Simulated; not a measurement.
Pa I, 91 electrons, occupied as [Rn] 5f2 6d1 7s2.

Method: scalar-relativistic Kohn-Sham, LDA (Slater exchange, VWN5 correlation), spin-polarised, spherical densities, finite nucleus; open shells are filled with parallel spins first (spin-orbit coupling, left out, can overturn this in heavy ions); Fermi nuclear charge, rms radius 5.6995 fm; hard spherical wall at 1.5 bohr; computed with a radial shooting solver on a logarithmic mesh with Libxc functionals.

Energy parts (Ry):
total: -54109.4161
kinetic: 64327.9285
electron-nucleus: -139127.4289
Hartree: 21618.4928
exchange-correlation: -928.4085

Orbitals (lengths in bohr, moments of r in powers of bohr; r(90%) holds 90 % of the orbital's charge):
| orbital | occ. | eigenvalue (Ry) | <r> | r(90%) |
|---|---|---|---|---|
| 1s up | 1 | -8271.381 | 0.01389 | 0.0257 |
| 1s down | 1 | -8271.380 | 0.01389 | 0.0257 |
| 2s up | 1 | -1525.390 | 0.05832 | 0.0911 |
| 2s down | 1 | -1525.365 | 0.05832 | 0.0911 |
| 2p up | 3 | -1270.293 | 0.05416 | 0.0886 |
| 2p down | 3 | -1270.271 | 0.05415 | 0.0886 |
| 3s up | 1 | -370.7851 | 0.1506 | 0.221 |
| 3s down | 1 | -370.7398 | 0.1505 | 0.221 |
| 3p up | 3 | -299.7774 | 0.1545 | 0.231 |
| 3p down | 3 | -299.7306 | 0.1545 | 0.231 |
| 3d up | 5 | -236.6680 | 0.1405 | 0.217 |
| 3d down | 5 | -236.6229 | 0.1405 | 0.217 |
| 4s up | 1 | -81.86664 | 0.3280 | 0.470 |
| 4s down | 1 | -81.82018 | 0.3280 | 0.470 |
| 4p up | 3 | -58.81320 | 0.3538 | 0.512 |
| 4p down | 3 | -58.76919 | 0.3538 | 0.512 |
| 4d up | 5 | -35.11559 | 0.3697 | 0.549 |
| 4d down | 5 | -35.06724 | 0.3696 | 0.549 |
| 4f up | 7 | -9.78111 | 0.3743 | 0.587 |
| 4f down | 7 | -9.72225 | 0.3741 | 0.587 |
| 5s up | 1 | -8.54107 | 0.7066 | 0.998 |
| 5s down | 1 | -8.41215 | 0.7060 | 0.997 |
| 5p up | 3 | -1.89330 | 0.7798 | 1.09 |
| 5p down | 3 | -1.75200 | 0.7793 | 1.09 |
| 5d up | 5 | 5.70076 | 0.8481 | 1.16 |
| 5d down | 5 | 5.85000 | 0.8477 | 1.16 |
| 5f up | 2 | 14.05383 | 0.8988 | 1.21 |
| 5f down | 0 | 14.20665 | 0.8986 | 1.21 |
| 6s up | 1 | 14.58651 | 0.9424 | 1.28 |
| 6s down | 1 | 14.72707 | 0.9426 | 1.28 |
| 6p up | 3 | 20.10914 | 0.9251 | 1.29 |
| 6p down | 3 | 20.24692 | 0.9253 | 1.29 |
| 6d up | 1 | 27.18440 | 0.8937 | 1.30 |
| 6d down | 0 | 27.31871 | 0.8939 | 1.30 |
| 6f up | 0 | 35.16042 | 0.8479 | 1.30 |
| 6f down | 0 | 35.28981 | 0.8480 | 1.30 |
| 7s up | 1 | 47.28058 | 0.8927 | 1.33 |
| 7s down | 1 | 47.39985 | 0.8928 | 1.33 |
| 7p up | 0 | 54.08775 | 0.8801 | 1.34 |
| 7p down | 0 | 54.20561 | 0.8801 | 1.34 |
| 7d up | 0 | 61.30228 | 0.8583 | 1.34 |
| 7d down | 0 | 61.41865 | 0.8584 | 1.34 |

The highest occupied level is 7s down at 644.91 eV. The configuration is held as typed, so some empty levels lie below it. The density falls to 0.001 e/bohr^3 at r = 1.49 bohr. Spin moment in Bohr magnetons: 3. The electron density at the nucleus is 6.287e+06 e/bohr^3 (large components only). The pressure on the wall is 347000 GPa. Summed over all electrons, <r^2> = 30.89 bohr^2, which gives a Langevin (diamagnetic) susceptibility term of -24.5 x 10^-6 cm^3/mol. The spin density at the nucleus is -22.07 e/bohr^3 (1s -1.18, 2s -6.31, 3s -8.23, 4s 9.14, 5s -18.42, 6s 1.67, 7s 1.27).

Time and hardware: the run behind this needed 0.29 s of wall time on one thread (processor not recorded).
